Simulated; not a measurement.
All-electron atom: neutral thorium in [Rn] 6d2 7s2.

All-electron calculation, Dirac Kohn-Sham, PBE, spin-unpolarised, spherical densities, finite nucleus; open shells fill j = l - 1/2 first; Fermi nuclear charge, rms radius 5.7848 fm. Program: a radial shooting solver on a logarithmic mesh with Libxc functionals.

Energy parts (eV):
total: -721704.19
kinetic: 872723.85
electron-nucleus: -1852120.79
Hartree: 270191.50
exchange-correlation: -12498.75

Orbitals (lengths in bohr, moments of r in powers of bohr; r(90%) holds 90 % of the orbital's charge):
orbital,occ.,eigenvalue (eV),<r^4>,r(90%),<1/r>,small-component weight
1s1/2,2,-109663.9,2.205e-07,0.0261,117.8,1.21e-01
2s1/2,2,-20314.83,0.00003025,0.0924,29.65,2.84e-02
2p1/2,2,-19592.83,0.00001738,0.0801,29.63,2.85e-02
2p3/2,4,-16160.28,0.00003171,0.0933,22.22,2.43e-02
3s1/2,2,-5090.317,0.001078,0.225,10.82,9.71e-03
3p1/2,2,-4758.250,0.0009164,0.216,10.73,9.67e-03
3p3/2,4,-3972.117,0.001421,0.241,8.776,8.44e-03
3d3/2,4,-3435.236,0.0009056,0.216,8.678,8.33e-03
3d5/2,6,-3273.880,0.001028,0.223,8.274,8.02e-03
4s1/2,2,-1279.209,0.02218,0.475,4.631,3.49e-03
4p1/2,2,-1129.862,0.02270,0.479,4.524,3.39e-03
4p3/2,4,-927.2691,0.03397,0.529,3.850,2.92e-03
4d3/2,4,-686.3458,0.03627,0.540,3.667,2.71e-03
4d5/2,6,-648.8632,0.04061,0.556,3.526,2.59e-03
4f5/2,6,-332.8963,0.04570,0.572,3.248,2.25e-03
4f7/2,8,-323.3410,0.04832,0.580,3.195,2.20e-03
5s1/2,2,-281.2454,0.4179,0.987,2.034,1.09e-03
5p1/2,2,-224.2851,0.5092,1.04,1.923,9.98e-04
5p3/2,4,-177.8907,0.7680,1.15,1.677,8.41e-04
5d3/2,4,-94.2043,1.363,1.33,1.453,6.56e-04
5d5/2,6,-87.3720,1.543,1.37,1.401,6.22e-04
6s1/2,2,-45.2980,10.01,2.18,0.8628,2.67e-04
6p1/2,2,-28.8975,16.40,2.47,0.7637,2.13e-04
6p3/2,4,-21.0981,27.36,2.81,0.6626,1.67e-04
6d3/2,2,-3.2631,235.2,4.79,0.4208,6.75e-05
6d5/2,0,-2.7530,302.3,5.09,0.3973,6.02e-05
7s1/2,2,-4.3263,549.8,5.97,0.3076,3.69e-05

The highest occupied level is 6d3/2 at -3.263 eV. The electron density at the nucleus is 5.217e+06 e/bohr^3.

Cost: the calculation behind this took 0.26 s on one thread (processor not recorded).
